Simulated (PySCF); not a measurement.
Isomers of C6H11ClOSi, mass 162.027 u with the commonest isotopes. Theory: PBE0/pcSseg-1 in PySCF (dipole) on a GFN2-xTB geometry, gas phase. One conformer each, none proved a minimum here; rigid rotors.

**Question.** Order these by radius of gyration √(Σ m r²/M), smallest first.
A. `[CH3:1][CH2:2][SiH2:3][CH2:4][CH2:5][C:6]([Cl:7])=[C:8]=[O:9]` with C1–C2–Si3–C4 -61°, C2–Si3–C4–C5 -173°, Si3–C4–C5–C6 -178°, C4–C5–C6–Cl7 70°
B. `[CH3:1][CH2:2][CH2:3][O:4][C:5]1=[C:6]([SiH2:7][Cl:8])[CH2:9]1` with C1–C2–C3–O4 180°, C2–C3–O4–C5 -75°, C3–O4–C5–C6 -3°, C5–C6–Si7–Cl8 -122°
C. `[CH3:1][C:2]([CH3:3])=[C:4]([CH:5]=[O:6])[CH2:7][SiH2:8][Cl:9]` with C2–C4–C5–O6 -179°, C2–C4–C7–Si8 176°, C4–C7–Si8–Cl9 -177°
D. `[CH3:1][CH:2]([CH3:3])/[C:4]([SiH3:5])=[CH:6]/[C:7](=[O:8])[Cl:9]` with C1–C2–C4–Si5 75°, C4–C6–C7–O8 0°
E. `[CH2:1]=[C:2]([CH3:3])[CH2:4][C:5](=[O:6])[SiH2:7][CH2:8][Cl:9]` with C1–C2–C4–C5 98°, C2–C4–C5–O6 85°, C4–C5–Si7–C8 163°, C5–Si7–C8–Cl9 176°

**Answer.** D (2.458 Å), C (2.568 Å), B (2.656 Å), E (2.716 Å), A (2.879 Å).

**Question.** Order these by out-of-plane moment Σ m c² = (Ia + Ib − Ic)/2, largest first.
A. `[CH3:1][CH2:2][SiH2:3][CH2:4][CH2:5][C:6]([Cl:7])=[C:8]=[O:9]` with C1–C2–Si3–C4 -61°, C2–Si3–C4–C5 -173°, Si3–C4–C5–C6 -178°, C4–C5–C6–Cl7 70°
B. `[CH2:1]=[C:2]([CH3:3])[CH2:4][C:5](=[O:6])[SiH2:7][CH2:8][Cl:9]` with C1–C2–C4–C5 98°, C2–C4–C5–O6 85°, C4–C5–Si7–C8 163°, C5–Si7–C8–Cl9 176°
C. `[CH3:1][CH:2]([CH3:3])/[C:4]([SiH3:5])=[CH:6]/[C:7](=[O:8])[Cl:9]` with C1–C2–C4–Si5 75°, C4–C6–C7–O8 0°
D. `[CH3:1][CH2:2][CH2:3][O:4][C:5]1=[C:6]([SiH2:7][Cl:8])[CH2:9]1` with C1–C2–C3–O4 180°, C2–C3–O4–C5 -75°, C3–O4–C5–C6 -3°, C5–C6–Si7–Cl8 -122°
E. `[CH3:1][C:2]#[C:3][Si@@H:4]([Cl:5])[C@H:6]([CH3:7])[O:8][CH3:9]` with C3–Si4–C6–C7 -64°, Si4–C6–O8–C9 -167°
F. `[CH3:1][C:2]([CH3:3])=[C:4]([CH:5]=[O:6])[CH2:7][SiH2:8][Cl:9]` with C2–C4–C5–O6 -179°, C2–C4–C7–Si8 176°, C4–C7–Si8–Cl9 -177°

**Answer.** B (72.73 u·Å²), E (69.57 u·Å²), A (69.10 u·Å²), D (50.45 u·Å²), C (37.88 u·Å²), F (8.10 u·Å²).

**Question.** Order these by rotational constant C, largest first.
A. `[CH3:1][C:2]([CH3:3])=[C:4]([CH:5]=[O:6])[CH2:7][SiH2:8][Cl:9]` with C2–C4–C5–O6 -179°, C2–C4–C7–Si8 176°, C4–C7–Si8–Cl9 -177°
B. `[CH3:1][CH2:2][CH2:3][O:4][C:5]1=[C:6]([SiH2:7][Cl:8])[CH2:9]1` with C1–C2–C3–O4 180°, C2–C3–O4–C5 -75°, C3–O4–C5–C6 -3°, C5–C6–Si7–Cl8 -122°
C. `[CH3:1][CH2:2][SiH2:3][CH2:4][CH2:5][C:6]([Cl:7])=[C:8]=[O:9]` with C1–C2–Si3–C4 -61°, C2–Si3–C4–C5 -173°, Si3–C4–C5–C6 -178°, C4–C5–C6–Cl7 70°
D. `[CH2:1]=[C:2]([CH3:3])[CH2:4][C:5](=[O:6])[SiH2:7][CH2:8][Cl:9]` with C1–C2–C4–C5 98°, C2–C4–C5–O6 85°, C4–C5–Si7–C8 163°, C5–Si7–C8–Cl9 176°
E. `[CH3:1][CH:2]([CH3:3])/[C:4]([SiH3:5])=[CH:6]/[C:7](=[O:8])[Cl:9]` with C1–C2–C4–Si5 75°, C4–C6–C7–O8 0°
F. `[CH3:1][C:2]#[C:3][Si@@H:4]([Cl:5])[C@H:6]([CH3:7])[O:8][CH3:9]` with C3–Si4–C6–C7 -64°, Si4–C6–O8–C9 -167°

**Answer.** E (537.1 MHz), F (508.2 MHz), A (476.5 MHz), B (462.6 MHz), D (450.2 MHz), C (396.8 MHz).

```
                   SMILES  point group  Ia (u·Å²)  Ib (u·Å²)  Ic (u·Å²)      κ  μa (D)  μb (D)  μc (D)
    CC(C)=C(C=O)C[SiH2]Cl      near Cs     232.97     843.87    1060.63  -0.86    7.34    0.95    0.03
     CCCOC1=C([SiH2]Cl)C1           C1     299.64     893.66    1092.41  -0.83    2.88    1.13    0.37
CC(C)/C([SiH3])=C/C(=O)Cl           C1     306.45     710.25     940.94  -0.69    2.93    1.99    0.07
CC#C[Si@@H](Cl)[C@H](C)OC           C1     324.05     809.62     994.53  -0.78    1.32    3.15    0.33
    C=C(C)CC(=O)[SiH2]CCl           C1     209.06    1059.02    1122.62  -0.97    2.35    0.87    0.62
      CC[SiH2]CCC(Cl)=C=O           C1     259.44    1152.40    1273.64  -0.95    2.03    0.25    0.08
```

Timing: 6 timed runs behind this (PBE0/pcSseg-1 NMR shielding; inputs of 20 atoms) took 46 s to 1.7 min of wall time each (median 67 s), on one thread of various Arm Neoverse and Intel Xeon processors. The hosts were shared with other jobs.
